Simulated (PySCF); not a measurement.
# Partial charges of `S=C=[N][Cu]<-[AsH3]`

Species: CH₃AsCuNS (singlet state).
Structure used (PBE0-D3(BJ)/def2-SVP), in Å, numbered top down from 1:
```xyz
8
CH3AsCuNS angstrom
Cu    -0.0093    0.0138   -0.2460
As     0.0058   -0.0421    2.0233
H     -1.2981    0.1148    2.7656
H      0.8057    0.9855    2.7842
H      0.5097   -1.2704    2.7395
N     -0.0136    0.0559   -2.0596
C      0.0370    0.0384   -3.2465
S      0.1008    0.0184   -4.8444
```

Density: PBE0/pcSseg-1 (pcSseg-2 on Cu) (PySCF); schemes: Mulliken, IAO, Hirshfeld and ESP-fitted. Isolated species at its PBE0-D3(BJ)/def2-SVP geometry, gas phase. The calculation is non-relativistic, for arsenic too.

Q: At which atom do the 4 schemes differ most?

A: At N6: from -0.674 (Mulliken) to -0.305 e (ESP-fitted), 0.369 e apart.

Q: Which atoms carry the lowest charge in the Mulliken, IAO, Hirshfeld and ESP-fitted schemes?

A: All schemes agree: Mulliken N6 (-0.674); IAO N6 (-0.593); Hirshfeld N6 (-0.312); ESP-fitted N6 (-0.305).

Q: For which atoms does the sign change between the 4 schemes (beyond +0.03 e in one, beyond −0.03 e in another)?

A: As2.

Q: What partial charge does each atom carry?

A: In e:

```
atom                   environment  Mulliken     IAO  Hirshfeld  ESP-fitted
 Cu1     copper bonded to As and N    +0.381  +0.583     +0.254      +0.271
 As2  arsenic bonded to Cu and 3 H    -0.044  +0.138     +0.221      +0.046
  H3               hydrogen on As2    +0.108  +0.011     +0.015      +0.070
  H4               hydrogen on As2    +0.109  +0.011     +0.016      +0.072
  H5               hydrogen on As2    +0.109  +0.011     +0.016      +0.072
  N6   nitrogen bonded to C and Cu    -0.674  -0.593     -0.312      -0.305
  C7      carbon bonded to N and S    +0.194  +0.041     +0.029      +0.022
  S8            sulfur bonded to C    -0.183  -0.201     -0.239      -0.249
```

Mean size of the charges over all atoms: Mulliken 0.225 e, IAO 0.199 e, ESP-fitted 0.139 e, Hirshfeld 0.138 e. Each set sums to the total charge, 0, to within 0.001 e. The IAO scheme projects the occupied orbitals on a minimal set of polarised atomic orbitals and counts the electrons in each atom's part of it. The Mulliken scheme gives each basis function's population to the atom it is centred on and halves the overlap population of two atoms between them.

Q: How closely do the schemes follow one another over all atoms?

A: Correlation coefficient and root-mean-square difference: IAO with ESP-fitted 0.93, 0.159 e; Hirshfeld with ESP-fitted 0.92, 0.071 e; IAO with Hirshfeld 0.92, 0.156 e; Mulliken with IAO 0.91, 0.129 e; Mulliken with ESP-fitted 0.91, 0.156 e; Mulliken with Hirshfeld 0.81, 0.185 e.

Q: Sum the charges by element, for elements with more than one atom.

A: 
```
element  atoms  Mulliken     IAO  Hirshfeld  ESP-fitted
      H      3    +0.326  +0.033     +0.047      +0.215
```

Q: How many electrons does the IAO scheme count on As2?

A: Z − q = 33 − (+0.138) = 32.862.

Run time: the PBE0/pcSseg-1 Cu:pcSseg-2 NMR shielding run behind this (8 atoms in its input) took 38 s of wall time on one thread of Arm Neoverse V2, with a peak memory of 1.1 GiB. The host was shared with other jobs.
